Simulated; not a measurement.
`C=CC(N)[SeH]` + `CBO` → `C=COBC` + `NC[SeH]`  (substitution at a C–C bond)

Isolated molecules relaxed with PBE0-D4/def2-TZVP; ΔE leaves out vibrations. CBS: MP2 limit from def2 TZ/QZ plus the TZ coupled-cluster correction, frozen cores. DFT in def2-TZVPP. B3LYP here is the variant with VWN-RPA as its local correlation; programs differ in this. For Se outer-core shells are correlated without core-valence functions, which leaves a few kJ/mol of doubt a bond. Scalar relativity is left out up to krypton. One conformer a species, not always the lowest.

Problem. Is it downhill or uphill in electronic energy at CCSD(T)/CBS, and by how much? (An estimate is asked.)

Solution. Computed: Uphill: ΔE = +0.65 eV.

Problem. What do these levels give: B3LYP-D4, PBE, r2SCAN, CCSD/def2-TZVPP, HF/CBS(def2), MP2/CBS(def2)? (Best estimate.)

Solution. Computed: B3LYP-D4 0.55, PBE 0.54, r2SCAN 0.57, CCSD/def2-TZVPP 0.63, HF/CBS(def2) 0.50, MP2/CBS(def2) 0.73 eV.

Largest T1 diagnostic among the species: 0.013.

The D4 term adds +0.04 eV with B3LYP and +0.02 eV with PBE0; it sums over pairs of atoms, weighted by their polarisabilities, and B3LYP, whose exchange is more repulsive, gets the larger term. In def2-TZVPP, CCSD(T) changes the Hartree–Fock value by +0.13 eV (the triples alone add +0.01 eV) and MP2 changes it by +0.22 eV.

Wall times of runs on species here (8 to 12 atoms): PBE0-D4/def2-TZVPP single point (4 runs), 1.2 to 3.4 s each; CCSD(T)/def2-TZVPP single point (4 runs), 17 s to 2.3 min each. They ran on 2 to 4 threads of AMD EPYC 9B45 or Arm Neoverse V1 (where recorded). Some hosts were shared with other jobs. The program was a development build.
